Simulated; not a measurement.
Consider the substitution at a C–Si bond: `BC(=C)[SiH2][SiH3]` + CH₃SH → `BC(=C)SC` + `[SiH3][SiH3]`.

Gas-phase electronic energies from the program, PBE0-D4/def2-TZVP geometries. CBS: MP2 limit from def2 TZ/QZ plus the TZ coupled-cluster correction, frozen cores. This one scheme is used for every species. DFT in def2-TZVPP. B3LYP here is the variant with VWN-RPA as its local correlation; programs differ in this. Each species was taken in one conformer, which may not be the lowest.

`BC(=C)[SiH2][SiH3]`:

Z-matrix (Å, degrees):
```
Si
Si 1 2.342
C 1 1.872 2 110.1
H 1 1.492 2 109.5 3 121.2
H 1 1.490 2 108.8 3 -120.5
H 2 1.488 1 110.3 3 55.8
H 2 1.488 1 111.0 3 176.3
H 2 1.489 1 110.0 3 -63.6
C 3 1.345 1 121.0 2 111.7
B 3 1.542 1 121.2 2 -66.3
H 9 1.089 3 120.9 1 -178.9
H 9 1.089 3 123.2 1 0.9
H 10 1.199 3 119.1 1 -177.8
H 10 1.198 3 121.8 1 2.4
```

CH₃SH:

Z-matrix (Å, degrees):
```
C
S 1 1.806
H 1 1.089 2 111.5
H 1 1.089 2 111.5 3 -123.8
H 1 1.090 2 106.2 3 118.1
H 2 1.342 1 97.1 3 61.9
```

`BC(=C)SC`:

```xyz
12

B     0.982    0.823    0.638
C    -0.256    0.706   -0.268
C    -0.750    1.856   -0.771
S    -1.071   -0.793   -0.689
C    -0.117   -2.062    0.147
H     1.516   -0.110    1.156
H     1.420    1.920    0.822
H    -1.622    1.894   -1.419
H    -0.272    2.797   -0.529
H     0.913   -2.092   -0.206
H    -0.606   -3.003   -0.109
H    -0.136   -1.937    1.229
```

`[SiH3][SiH3]`:

```xyz
8

Si   -0.047   -1.129   -0.300
Si    0.047    1.129    0.300
H    -0.679   -1.281   -1.638
H     1.323   -1.706   -0.353
H    -0.848   -1.894    0.693
H    -1.323    1.707    0.349
H     0.851    1.893   -0.691
H     0.676    1.280    1.640
```

CCSD(T)/CBS gives +26.7 kJ/mol.

Question: Another level gave +23.0 kJ/mol. Which?
A. HF/def2-TZVPP
B. CCSD(T)/def2-TZVPP
C. PBE/def2-TZVPP
D. B3LYP/def2-TZVPP

Answer: D. B3LYP 23.0, CCSD(T)/def2-TZVPP 27.2, PBE 15.7, HF/def2-TZVPP 37.5 kJ/mol.

Largest T1 diagnostic among the species: 0.013.

In def2-TZVPP, CCSD(T) changes the Hartree–Fock value by −10.3 kJ/mol (the triples alone add −3.4 kJ/mol) and MP2 changes it by −11.8 kJ/mol. From PBE to PBE0 (25 % exact exchange), in def2-TZVPP and without D4, ΔE moves by +5.9 kJ/mol.

CCSD(T)/CBS has its own doubt, a few kJ/mol and more with outer-core shells, so smaller differences from it don't rank the levels.

Wall-clock times of runs on species here (6 to 14 atoms): PBE0-D4/def2-TZVPP single point (4 runs), 0.35 to 5.5 s each; PBE0-D4/def2-TZVP vibrational analysis (2 runs), 7.5 to 20 s each; PBE0-D4/def2-TZVP relaxation (4 runs), 2.7 to 49 s each; CCSD(T)/def2-TZVPP single point (4 runs), 1.4 s to 17 min each. They ran on 2 to 4 threads of Arm Neoverse V1 or Intel Xeon 6975P-C (where recorded). Some hosts were shared, and the program was a development build.
